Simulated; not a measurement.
Harmonic frequencies (cm⁻¹) at PBE0-D4/def2-TZVP from the program: 7, 43, 46, 130, 136, 139, 144, 146, 377, 419, 421, 491, 495, 496, 516, 537, 541, 670, 1162, 1164, 1170, 1411, 1412, 1413, 1416, 1418, 1419, 3006, 3006, 3009, 3085, 3088, 3089, 3103, 3105, 3106.

Question: Which molecule is it?
A. `C[O][Zr]([NH2])([Cl])[O]C`
B. `C#[C][Zr]([OH])([F])[O]C`
C. `C#[C][Zr]([OH])([OH])[C]#C`
D. `[CH3][Zr]([CH3])([CH3])[F]`

Answer: D.

Wall-clock times of runs on species here: PBE0-D4/def2-TZVP vibrational analysis (4 runs), 2 to 8.1 min each. They ran on 2 to 4 threads of various AMD EPYC and Arm Neoverse processors (where recorded), plus one NVIDIA H100 GPU for 2 of the runs. Some shared hosts and GPUs; development build.
